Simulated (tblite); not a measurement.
C6H13BO.
Cartesian coordinates in Å at the GFN2-xTB level; atoms count from 1:
```
atom  x, y, z in Å
C1     3.0739    0.5989    0.4793
O2     1.6905    0.3839    0.4908
C3     1.2724   -0.5812   -0.4517
C4    -0.2489   -0.7095   -0.3839
B5    -0.8737   -1.0452    1.0341
C6    -2.1234   -0.1106    1.2043
C7    -2.3559    0.5044   -0.1854
C8    -0.9668    0.5836   -0.8165
H9     3.4153    0.9525   -0.5031
H10    3.6242   -0.3179    0.7287
H11    3.2804    1.3602    1.2292
H12    1.5945   -0.2725   -1.4613
H13    1.7451   -1.5511   -0.2265
H14   -0.5288   -1.5146   -1.0762
H15   -0.4811   -1.8428    1.7889
H16   -3.0306   -0.5529    1.6170
H17   -1.8350    0.6844    1.8997
H18   -2.8418    1.4797   -0.1411
H19   -2.9892   -0.1623   -0.7750
H20   -1.0088    0.7005   -1.9002
H21   -0.4215    1.4296   -0.3969
```

All values are computed: GFN2-xTB (tblite) harmonic vibrations without scaling, gas phase. Errors from tens to a few hundred cm⁻¹ against measured bands are possible. Modes of hydrogen on boron can be 10 to 20 % off. One conformer, not necessarily the lowest.

Harmonic wavenumbers (cm⁻¹): 66.4, 77.5, 98.5, 197.6, 219.0, 230.9, 301.9, 334.6, 466.9, 506.3, 595.5, 628.9, 770.7, 819.9, 858.8, 879.8, 928.2, 933.8, 953.8, 987.0, 1024.5, 1072.1, 1081.7, 1098.0, 1126.9, 1131.6, 1146.1, 1156.7, 1179.1, 1194.7, 1226.3, 1248.8, 1263.8, 1274.8, 1318.1, 1323.0, 1348.2, 1408.8, 1443.8, 1471.2, 1486.5, 1489.7, 1496.7, 1503.5, 2678.0, 2810.0, 2852.0, 2880.1, 2893.2, 2907.3, 2938.9, 2965.7, 2981.1, 2988.1, 2995.4, 3002.4, 3025.0.

A = 4326, B = 1146, C = 1092 MHz; mass 112.106 u (most abundant isotopes); point group C1, symmetry number 1.

Task: What is the zero-point energy?

Result: Half the sum of the wavenumbers: 39644 cm⁻¹ = 113.35 kcal/mol.

Task: Give the ideal-gas entropy at 273.15 K and 1 bar in the rigid-rotor, harmonic-oscillator model (classical rotation).

Result: Translation 39.65, rotation 28.21, vibration 22.36: S = 90.2 cal/(mol K).

Task: And Cp and H(273.15 K) − H(0)?

Result: Cp = 32.83 cal/(mol K), of which vibrations give 24.88 (their classical limit is 57 R = 113.3); H(273.15 K) − H(0) = 5.48 kcal/mol without the zero-point energy, 3.31 from vibrations.

Task: What must be added to the electronic energy to get the Gibbs energy at 273.15 K and 1 bar?

Result: ZPE + [H(273.15 K) − H(0)] − T·S = 113.35 + 5.48 − 24.65 = 94.18 kcal/mol.

Task: Which modes carry the vibrational entropy at 273.15 K?

Result: 66.4 cm⁻¹: 4.08; 77.5 cm⁻¹: 3.78; 98.5 cm⁻¹: 3.31; 197.6 cm⁻¹: 2.00; 219.0 cm⁻¹: 1.81; 230.9 cm⁻¹: 1.72 cal/(mol K); the other 51 give 5.66 together.

Task: Blend soft modes into free rotors: weight 1/[1 + (100 cm⁻¹/ν̃)⁴] for the oscillator and the rest for a rotor with moment μB/(μ + B), μ = h/(8π²ν), B = 10⁻⁴⁴ kg m². What vibrational entropy results?

Result: 20.80 cal/(mol K) in place of 22.36, which changes −T·S at 273.15 K by +0.43 kcal/mol.

Hindered rotation and anharmonicity are outside this model. Other conformers, if any are populated, would add a mixing term that is left out. The structure is chiral; the term R ln 2 for an equal mix with its mirror image is left out.

The GFN2-xTB harmonic vibrations run behind this (21 atoms in its input) took 1.2 s on one thread of Arm Neoverse N1. The host was shared with other jobs, which can slow a run.
